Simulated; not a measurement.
Born–Oppenheimer molecular dynamics of BBrH$_{4}$O (7 atoms, charge 0, multiplicity 1). It starts at the highest image of a converged band, a first-order saddle point between two minima.

These are results of RKS BHLYP-D4/def2-SVP, not measurements.

```json
{
  "ensemble": "NVE (velocity Verlet)",
  "time step": "0.5 fs",
  "steps asked": "200",
  "starting velocities drawn for": "100 K",
  "seed": "10962"
}
```

Frames 2.5 fs apart, positions in Å.

Velocities at 40 fs (Å/ps):

```
B 2.47 23.50 3.88
O -0.52 -6.07 4.64
H -2.93 3.57 0.98
H -7.01 25.31 4.54
H -6.25 29.45 -4.62
Br -0.08 -2.38 -1.65
H 4.44 -25.03 14.24
```

```xyz
7
Properties=species:S:1:pos:R:3 time_fs=40 energy_less_start_eV=-0.470 T=829
B 0.055 0.297 0.111
O -0.113 -0.103 1.694
H -1.066 -0.289 1.867
H 1.105 -0.172 -0.234
H -0.944 -0.040 -0.418
Br 0.091 2.473 0.568
H 0.221 0.745 2.145
7
Properties=species:S:1:pos:R:3 time_fs=42.5 energy_less_start_eV=-0.658 T=1117
B 0.061 0.358 0.123
O -0.114 -0.118 1.706
H -1.042 -0.263 1.874
H 1.091 -0.097 -0.225
H -0.965 0.037 -0.433
Br 0.091 2.466 0.564
H 0.205 0.649 2.170
7
Properties=species:S:1:pos:R:3 time_fs=45 energy_less_start_eV=-0.723 T=1219
B 0.064 0.423 0.139
O -0.115 -0.135 1.713
H -1.031 -0.223 1.901
H 1.097 -0.013 -0.225
H -0.972 0.123 -0.439
Br 0.091 2.459 0.559
H 0.185 0.585 2.232
7
Properties=species:S:1:pos:R:3 time_fs=47.5 energy_less_start_eV=-0.717 T=1209
B 0.062 0.492 0.157
O -0.115 -0.156 1.716
H -1.074 -0.193 1.936
H 1.122 0.073 -0.229
H -0.950 0.211 -0.425
Br 0.091 2.451 0.554
H 0.194 0.574 2.337
7
Properties=species:S:1:pos:R:3 time_fs=50 energy_less_start_eV=-0.649 T=1103
B 0.060 0.559 0.176
O -0.117 -0.172 1.722
H -1.069 -0.174 1.947
H 1.135 0.160 -0.227
H -0.924 0.284 -0.404
Br 0.091 2.444 0.549
H 0.197 0.498 2.381
7
Properties=species:S:1:pos:R:3 time_fs=52.5 energy_less_start_eV=-0.464 T=820
B 0.063 0.620 0.193
O -0.122 -0.183 1.732
H -1.036 -0.175 1.930
H 1.124 0.241 -0.212
H -0.923 0.327 -0.390
Br 0.091 2.438 0.545
H 0.215 0.383 2.381
7
Properties=species:S:1:pos:R:3 time_fs=55 energy_less_start_eV=-0.325 T=601
B 0.068 0.669 0.208
O -0.126 -0.197 1.736
H -1.074 -0.194 1.911
H 1.108 0.300 -0.189
H -0.940 0.338 -0.378
Br 0.091 2.434 0.541
H 0.296 0.324 2.442
7
Properties=species:S:1:pos:R:3 time_fs=57.5 energy_less_start_eV=-0.094 T=247
B 0.070 0.697 0.217
O -0.130 -0.208 1.740
H -1.103 -0.213 1.898
H 1.116 0.320 -0.172
H -0.944 0.326 -0.354
Br 0.091 2.434 0.538
H 0.363 0.254 2.487
7
Properties=species:S:1:pos:R:3 time_fs=60 energy_less_start_eV=-0.167 T=358
B 0.068 0.699 0.220
O -0.135 -0.216 1.747
H -1.065 -0.226 1.900
H 1.142 0.302 -0.160
H -0.928 0.301 -0.316
Br 0.092 2.437 0.536
H 0.361 0.137 2.462
7
Properties=species:S:1:pos:R:3 time_fs=62.5 energy_less_start_eV=-0.325 T=602
B 0.069 0.673 0.216
O -0.137 -0.225 1.747
H -1.058 -0.232 1.938
H 1.154 0.262 -0.144
H -0.912 0.261 -0.282
Br 0.092 2.445 0.535
H 0.368 0.043 2.488
7
Properties=species:S:1:pos:R:3 time_fs=65 energy_less_start_eV=-0.480 T=843
B 0.074 0.626 0.210
O -0.139 -0.235 1.742
H -1.091 -0.235 2.002
H 1.141 0.208 -0.125
H -0.922 0.203 -0.270
Br 0.091 2.456 0.535
H 0.398 -0.023 2.564
7
Properties=species:S:1:pos:R:3 time_fs=67.5 energy_less_start_eV=-0.640 T=1088
B 0.081 0.566 0.204
O -0.142 -0.244 1.742
H -1.059 -0.234 2.052
H 1.128 0.142 -0.113
H -0.946 0.137 -0.280
Br 0.091 2.468 0.535
H 0.378 -0.098 2.551
```

Of the whole run (100 fs, mean temperature of the second half 614 K): The conserved energy stayed within 0.24 meV per atom of its start (net change 0.19 meV per atom), so the integration is sound. The kinetic energy rose, since the run started high on the potential surface and went downhill. A run of 0.1 ps of so small a system gives no equilibrium averages. The orbitals stay closed-shell, which can raise the energy where a bond breaks towards radicals; this wasn't checked here.

Time of the run: 9.5 min on 1 thread of Arm Neoverse V1 (shared host), peak memory 0.15 GiB.
